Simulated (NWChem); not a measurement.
System: C$_{4}$H$_{4}$F$_{2}$O; SMILES C[C@@]1(F)C=C(F)O1

```xyz
11

C      1.1795    -1.6511    -0.0337
C     -0.0256    -0.7653     0.0731
F     -1.1490    -1.4912    -0.0964
C     -0.0994     0.3115     1.1308
C     -0.0414     1.1431     0.0880
F      0.0162     2.4159    -0.1348
O      0.0088     0.2938    -0.9574
H      2.0989    -1.0558     0.0302
H      1.1678    -2.3850     0.7845
H      1.1541    -2.1885    -0.9924
H     -0.1440     0.3517     2.2126
```
Atoms are numbered in this order, from 1.

Program: NWChem. All runs use the structure optimised with PBE0/def2-SVP. Level: PBE0/def2-SVP with SMD (1 M gas to 1 M solution), gas-phase geometry.

For solvent water:

solvation free energy (kcal/mol): -0.5
cavity-dispersion-structure term (kcal/mol): 4.3
dipole in solution (D): 2.85

### Question
Estimate the same quantities for solvent toluene.

### Answer
* **solvation free energy (kcal/mol)**: -3.1
* **cavity-dispersion-structure term (kcal/mol)**: -1.0
* **dipole in solution (D)**: 2.48
